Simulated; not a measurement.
C₂H₇ClSi₂ (`C=C[SiH2][SiH2]Cl`). Charge 0, multiplicity 1.

```tsv
atom	x (Å)	y (Å)	z (Å)
C1	-1.804	-1.478	-0.303
C2	-1.093	-0.420	-0.684
Si3	-0.309	0.766	0.512
Si4	2.021	0.662	0.297
Cl5	2.485	1.014	-1.689
H6	-2.235	-2.171	-1.021
H7	-1.989	-1.697	0.744
H8	-0.939	-0.254	-1.749
H9	-0.723	2.170	0.236
H10	-0.699	0.402	1.903
H11	2.557	-0.679	0.646
H12	2.729	1.685	1.109
```

Task: List the harmonic frequencies (cm⁻¹, unscaled) at PBE0-D4/def2-TZVP. (Estimate.)

Result: the program gave: 38, 70, 92, 175, 265, 403, 410, 476, 542, 565, 671, 686, 731, 776, 828, 915, 939, 1000, 1025, 1045, 1290, 1441, 1668, 2202, 2213, 2219, 2230, 3132, 3148, 3216.

Task: Is this a minimum?

Result: Yes, all 30 modes are real.

Task: Give the ideal-gas thermochemistry at 298.15 K and 1 bar (rigid rotor, harmonic oscillator; point group C1, symmetry number 1).

Result: Zero-point energy 205.8 kJ/mol; H(298) − E = 230.0 kJ/mol; entropy 383.6 J/(mol·K), of which translation 168.8, rotation 119.7, vibration 95.0; G(298) − E = 115.6 kJ/mol. Modes under 100 cm⁻¹ are hindered rotations or soft bends, so the harmonic entropy is rough.

Task: And at 400, 500, 600, 800 and 1000 K?

Result: 
```tsv
T (K)	H − E (kJ/mol)	S (J/mol/K)	G − E (kJ/mol)
400	244.1	424.2	74.4
500	260.2	460.0	30.2
600	278.0	492.5	-17.5
800	317.6	549.3	-121.8
1000	361.2	597.9	-236.6
```

Wall times of runs on this molecule (12 atoms): PBE0-D4/def2-TZVP relaxation, 55 s; PBE0-D4/def2-TZVP vibrational analysis, 3.5 min. They ran on 4 threads of Arm Neoverse V1. The hosts were shared, and the program was a development build.
